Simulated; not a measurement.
Values are calculated unless marked as measured or tabulated.
Exchange energies: the exact (Fock) value of the Kohn-Sham orbitals and density-functional approximations, as 100 (|E| - |E exact|)/|E exact|, negative where the magnitude is too small. Species: Rb [Kr] 5s1; Cd [Kr] 4d10 5s2. Level of theory: non-relativistic Kohn-Sham, LDA (Slater exchange, Perdew-Wang correlation), spin-polarised, spherical densities, point nucleus (a radial shooting solver on a logarithmic mesh with Libxc functionals). Every spin shell is full or empty, so the densities are truly spherical. Functionals are evaluated on that one density, not self-consistently.

| functional | Rb | Cd |
|---|---|---|
| exact (hartree) | -97.7368 | -148.688 |
| LDA | -5.46 | -4.88 |
| revPBE | -0.22 | -0.23 |
| PW91 | +0.03 | +0.05 |
| PW86 | +0.03 | -0.12 |
| G96 | +0.34 | +0.39 |
| TPSS | -0.11 | -0.23 |
| Tao-Mo | -0.67 | -0.75 |
| MVS | +0.04 | +0.09 |

Timing: of two timed runs behind this, the shorter took 0.21 s of wall time and the longer 0.24 s, on one thread (processor not recorded).
